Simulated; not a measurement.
All-electron atom: the cadmium ion Cd+ in [Kr] 4d10 5s0.75 5p0.25 (fractional occupations, a model configuration). All-electron calculation, Dirac Kohn-Sham, exchange-only LDA, spin-unpolarised, spherical densities, finite nucleus; open shells are shared between the two j in proportion to 2j + 1; Fermi nuclear charge, rms radius 4.6087 fm. Program: a radial shooting solver on a logarithmic mesh with Libxc functionals.

X-ray form factor f0, the Fourier transform of the density (f0(0) = 47):

sin(theta)/lambda (1/angstrom),f0 (electrons)
0.05,46.285
0.1,44.383
0.15,41.784
0.2,38.902
0.25,36.005
0.3,33.251
0.4,28.477
0.5,24.805
0.6,22.082
0.8,18.394
1,15.667
1.25,12.652
1.5,10.097
2,6.884

The run behind this took 0.13 s on one thread (processor not recorded).
